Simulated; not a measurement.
Results of a calculation; reference values are marked as such.
Pa I, 91 electrons, occupied as [Rn] 5f2 6d1 7s2.

Code: a radial shooting solver on a logarithmic mesh with Libxc functionals. Model: scalar-relativistic Kohn-Sham, r2SCAN, spin-polarised, spherical densities, finite nucleus; open shells are filled with parallel spins first (spin-orbit coupling, left out, can overturn this in heavy ions); meta-GGA in the generalised Kohn-Sham scheme; Fermi nuclear charge, rms radius 5.6995 fm.

Energy parts (hartree):
| part | energy |
|---|---|
| total | -27193.8328 |
| kinetic | 31802.0708 |
| electron-nucleus | -68677.5441 |
| Hartree | 10144.6176 |
| exchange-correlation | -462.9772 |

Orbitals (lengths in bohr, moments of r in powers of bohr; r(max) is where P^2 peaks; r(90%) holds 90 % of the orbital's charge):
| orbital | occ. | eigenvalue (hartree) | <r> | <r^2> | r(max) | r(90%) |
|---|---|---|---|---|---|---|
| 1s down | 1 | -4153.310 | 0.01388 | 0.0002702 | 0.008288 | 0.0257 |
| 1s up | 1 | -4153.310 | 0.01388 | 0.0002702 | 0.008288 | 0.0257 |
| 2s up | 1 | -774.6705 | 0.05826 | 0.004040 | 0.04911 | 0.0910 |
| 2s down | 1 | -774.6701 | 0.05826 | 0.004040 | 0.04911 | 0.0910 |
| 2p up | 3 | -646.2476 | 0.05413 | 0.003592 | 0.04184 | 0.0885 |
| 2p down | 3 | -646.2472 | 0.05413 | 0.003592 | 0.04184 | 0.0885 |
| 3s up | 1 | -195.3764 | 0.1502 | 0.02584 | 0.1388 | 0.221 |
| 3s down | 1 | -195.3685 | 0.1502 | 0.02584 | 0.1388 | 0.221 |
| 3p up | 3 | -159.4887 | 0.1542 | 0.02761 | 0.1413 | 0.231 |
| 3p down | 3 | -159.4806 | 0.1542 | 0.02761 | 0.1413 | 0.231 |
| 3d up | 5 | -127.6643 | 0.1403 | 0.02300 | 0.1156 | 0.217 |
| 3d down | 5 | -127.6579 | 0.1403 | 0.02300 | 0.1156 | 0.217 |
| 4s up | 1 | -49.72392 | 0.3258 | 0.1197 | 0.3096 | 0.466 |
| 4s down | 1 | -49.71954 | 0.3259 | 0.1197 | 0.3096 | 0.466 |
| 4p up | 3 | -37.95059 | 0.3502 | 0.1392 | 0.3301 | 0.506 |
| 4p down | 3 | -37.94751 | 0.3502 | 0.1392 | 0.3301 | 0.506 |
| 4d up | 5 | -25.83133 | 0.3640 | 0.1525 | 0.3335 | 0.538 |
| 4d down | 5 | -25.82764 | 0.3641 | 0.1525 | 0.3335 | 0.538 |
| 4f up | 7 | -12.94209 | 0.3624 | 0.1540 | 0.2914 | 0.562 |
| 4f down | 7 | -12.93490 | 0.3623 | 0.1540 | 0.2915 | 0.562 |
| 5s up | 1 | -10.99269 | 0.6844 | 0.5233 | 0.6477 | 0.966 |
| 5s down | 1 | -10.96753 | 0.6836 | 0.5220 | 0.6471 | 0.965 |
| 5p up | 3 | -7.39429 | 0.7694 | 0.6640 | 0.7183 | 1.09 |
| 5p down | 3 | -7.35846 | 0.7681 | 0.6619 | 0.7175 | 1.09 |
| 5d up | 5 | -3.50992 | 0.9079 | 0.9368 | 0.8149 | 1.32 |
| 5d down | 5 | -3.46198 | 0.9061 | 0.9333 | 0.8137 | 1.32 |
| 6s up | 1 | -1.73950 | 1.517 | 2.573 | 1.389 | 2.16 |
| 6s down | 1 | -1.68763 | 1.521 | 2.585 | 1.390 | 2.16 |
| 6p up | 3 | -0.87201 | 1.865 | 3.917 | 1.654 | 2.69 |
| 6p down | 3 | -0.82228 | 1.867 | 3.932 | 1.654 | 2.70 |
| 7s up | 1 | -0.16519 | 4.073 | 18.69 | 3.539 | 5.92 |
| 7s down | 1 | -0.14142 | 4.362 | 21.49 | 3.731 | 6.39 |
| 6d up | 1 | -0.10052 | 3.230 | 12.41 | 2.436 | 5.08 |
| 5f up | 2 | -0.09933 | 1.605 | 3.313 | 1.112 | 2.67 |
| 6d down | 0 | -0.05850 | 3.510 | 14.91 | 2.474 | 5.68 |
| 5f down | 0 | -0.03909 | 1.637 | 3.540 | 1.108 | 2.74 |

The highest occupied level is 5f up at -2.703 eV. The electron density at the nucleus is 6.295e+06 e/bohr^3 (large components only). Summed over all electrons, <r^2> = 107.5 bohr^2, which gives a Langevin (diamagnetic) susceptibility term of -85.2 x 10^-6 cm^3/mol. Spin moment in Bohr magnetons: 3. The density falls to 0.001 e/bohr^3 at r = 5.45 bohr. The spin density at the nucleus is 15.01 e/bohr^3 (1s 0.20, 2s -0.59, 3s -4.86, 4s 6.76, 5s -23.66, 6s 9.86, 7s 27.31).

Cost: the run behind this needed 0.38 s of wall time on one thread (processor not recorded).
